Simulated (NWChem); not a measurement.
Molecule: AlH₂OClF₂; SMILES of its parts O.[F][Al]([F])[Cl]

```xyz
7

Al     0.2394    -0.2031     0.0000
F      0.7353    -0.9368     1.4342
F      0.7353    -0.9368    -1.4342
Cl    -0.0725     1.8767     0.0000
O     -1.5149    -1.1224     0.0000
H     -1.4986    -1.7112    -0.7852
H     -1.4986    -1.7112     0.7852
```
Atoms are numbered in this order, from 1.

Computed with NWChem. Pople sets run with spherical d functions. Medium grid unless said otherwise, to which SCAN and Minnesota functionals are sensitive. Geometry: optimised at PBE-D3(BJ)/def2-SVP.

Question: Order these by “highest occupied level (eV)”, lowest first: PBE/6-31G*; SCAN/6-31G*; BLYP/6-31G*; TPSSh/6-31G*; B3LYP/6-31G*.

Answer: B3LYP/6-31G* (-8.57), TPSSh/6-31G* (-8.11), SCAN/6-31G* (-7.82), PBE/6-31G* (-7.39), BLYP/6-31G* (-7.18)
